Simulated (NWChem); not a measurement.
Species: C$_{3}$H$_{6}$O$_{2}$; SMILES CC1OCO1

```xyz
11

C      0.2663     1.7426     0.0000
C     -0.4573     0.4284     0.0000
O     -0.0573    -0.4685    -1.0245
C      0.2390    -1.3883     0.0000
O     -0.0573    -0.4685     1.0245
H      1.3524     1.5755     0.0000
H     -0.0117     2.3223     0.8927
H     -0.0117     2.3223    -0.8927
H     -1.5587     0.5774     0.0000
H      1.2940    -1.7272     0.0000
H     -0.4355    -2.2701     0.0000
```
Atoms are numbered in this order, from 1.

Computed with NWChem. Coordinates come from a PBE0/def2-SVP optimisation.

For level PBE/def2-SVP:

```yaml
highest occupied level (eV): -5.47
orbital gap (eV): 6.26
```

Task: What are these values for level PBE/def2-SVPD?

Result: 
* **highest occupied level (eV)**: -5.76
* **orbital gap (eV)**: 5.87
